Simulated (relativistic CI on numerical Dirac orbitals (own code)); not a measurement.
## What each ingredient does to the levels of Ts¹¹¹⁺

Base calculation: Dirac-Coulomb-Breit CI, separate exchange-only KLI orbitals for each configuration, QED by a radiative potential, unscaled Slater integrals.

CI space (outside the closed core 1s2): 2s2.2p2, 2s.2p3, 2p4, 2s2.2p.3s, 2s2.2p.3p, 2s2.2p.3d, 2p3.3s, 2s.2p2.3s, 2p3.3p, 2s2.2p.4s, 2s2.3s2, 2p3.3d, 2s2.2p.4p, 2s.2p2.3p, 2s2.2p.4d, 2s2.2p.4f, 2s2.3s.3p, 2s.2p2.3d, 2s2.3s.3d, 2s2.2p.5s, 2s2.3p2, 2s2.2p.5p, 2s2.2p.5d, 2s2.2p.5f, 2s2.2p.5g, 2s2.3p.3d, 2s2.3d2, 2s.2p.3s2, 2s.2p2.4s, 2s.2p.3s.3p, 2s.2p2.4p, 2s.2p2.4d, 2s.2p2.4f, 2s.2p.3s.3d, 2s.2p.3p2, 2s.2p.3p.3d. Levels of other configurations are missing.

The lowest level and the first level of each name with at least 55 % of one term (blank where a level has no safe partner in the second run):

```
          Level  Base (eV)  Shift (eV)
   2s2.2p2 3P_0        0.0         0.0
   2s2.2p2 3P_1    14498.0    -14498.0
   2s2.2p2 1D_2    14503.4            
   2s2.2p2 3P_2    29182.6            
   2s2.2p2 1S_0    29313.7    -29178.0
   2s.2p3 3D°_3    29512.3    -29142.3
   2s.2p3 3P°_0    29697.6    -29261.9
   2s.2p3 1D°_2    29726.7            
       2p4 3P_2    30248.2    -29388.3
       2p4 1S_0    30380.7            
2s2.2p.3s 3P°_0    35028.2    -10721.5
2s2.2p.3s 3P°_1    35028.3    -10721.6
 2s2.2p.3p 3D_1    35142.5            
 2s2.2p.3p 3P_0    35287.2    -10843.5
 2s.2p2.3s 3P_0    35600.2    -11029.3
2s2.2p.3d 3F°_2    39589.0            
       2p4 3P_1    44877.1    -44017.3
       2p4 1D_2    44882.6    -43957.7
2s2.2p.4s 3P°_1    46617.7            
2s2.2p.4s 3P°_0    46618.6            
 2s2.2p.4p 3D_1    46663.0            
 2s2.2p.4p 3P_0    46715.8
```

At this charge energies of transitions that change n are usually good to better than 1 %, and those within a shell (Δn = 0) to a few per cent.

One thing was changed in a second run, which moved the levels as shown. Which?
A. only the first 3 configurations
B. Breit term removed
C. non-relativistic limit
D. valence Slater integrals scaled by 0.9
E. QED terms removed
F. configuration mixing switched off

C. Non-relativistic limit. Without relativity the fine structure collapses and s electrons lose their extra binding.

LS names give the leading component of a level, which can be under half, so a name can repeat, a term be missing and a line seem to break the LS rules.

Timing: of two timed runs behind this, the shorter needed 1.2 s of wall time and the longer 5.3 s, on one thread (processor not recorded).
